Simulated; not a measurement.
The numbers below are computed, except where a source is named.
Pr3+, configuration [Xe] 4f1 5d1 (not the ground configuration).

Level of theory: scalar-relativistic Kohn-Sham, MS2 meta-GGA, spin-polarised, spherical densities, finite nucleus; open shells are filled with parallel spins first (spin-orbit coupling, left out, can overturn this in heavy ions); meta-GGA in the generalised Kohn-Sham scheme; Fermi nuclear charge, rms radius 4.8919 fm (a radial shooting solver on a logarithmic mesh with Libxc functionals).

Energy parts (eV):
| part | energy |
|---|---|
| total | -251296.53 |
| kinetic | 266897.98 |
| electron-nucleus | -607565.85 |
| Hartree | 95193.38 |
| exchange-correlation | -5822.04 |

Orbitals (lengths in bohr, moments of r in powers of bohr):
1s down: occ. 1; eigenvalue (eV) -41888.70; <1/r> 64.70
1s up: occ. 1; eigenvalue (eV) -41888.70; <1/r> 64.70
2s up: occ. 1; eigenvalue (eV) -6779.129; <1/r> 14.94
2s down: occ. 1; eigenvalue (eV) -6779.087; <1/r> 14.94
2p up: occ. 3; eigenvalue (eV) -6064.165; <1/r> 14.10
2p down: occ. 3; eigenvalue (eV) -6064.130; <1/r> 14.10
3s up: occ. 1; eigenvalue (eV) -1500.658; <1/r> 5.441
3s down: occ. 1; eigenvalue (eV) -1500.439; <1/r> 5.442
3p up: occ. 3; eigenvalue (eV) -1272.984; <1/r> 5.139
3p down: occ. 3; eigenvalue (eV) -1272.711; <1/r> 5.140
3d up: occ. 5; eigenvalue (eV) -954.9271; <1/r> 4.869
3d down: occ. 5; eigenvalue (eV) -954.6301; <1/r> 4.870
4s up: occ. 1; eigenvalue (eV) -332.1829; <1/r> 2.273
4s down: occ. 1; eigenvalue (eV) -331.4470; <1/r> 2.273
4p up: occ. 3; eigenvalue (eV) -257.1454; <1/r> 2.101
4p down: occ. 3; eigenvalue (eV) -256.3182; <1/r> 2.101
4d up: occ. 5; eigenvalue (eV) -149.8752; <1/r> 1.845
4d down: occ. 5; eigenvalue (eV) -148.8497; <1/r> 1.845
5s up: occ. 1; eigenvalue (eV) -70.2119; <1/r> 0.9093
5s down: occ. 1; eigenvalue (eV) -69.4909; <1/r> 0.9057
5p up: occ. 3; eigenvalue (eV) -50.8925; <1/r> 0.7944
5p down: occ. 3; eigenvalue (eV) -50.0402; <1/r> 0.7952
4f up: occ. 1; eigenvalue (eV) -36.4012; <1/r> 1.347
4f down: occ. 0; eigenvalue (eV) -35.0615; <1/r> 1.351
5d up: occ. 1; eigenvalue (eV) -26.0129; <1/r> 0.5871
5d down: occ. 0; eigenvalue (eV) -24.5933; <1/r> 0.5895
6s up: occ. 0; eigenvalue (eV) -21.7406; <1/r> 0.3891
6s down: occ. 0; eigenvalue (eV) -20.3283; <1/r> 0.3772
6p up: occ. 0; eigenvalue (eV) -17.0053; <1/r> 0.3324

The highest occupied level is 5d up at -26.013 eV. The configuration is held as typed, so some empty levels lie below it. The density falls to 0.001 e/bohr^3 at r = 3.59 bohr. Spin moment in Bohr magnetons: 2.

Run on one thread of a shared host, so times are rough (Arm Neoverse V2): 0.2 s of CPU time, 0.2 s wall, 11 iterations on 2259 mesh points.
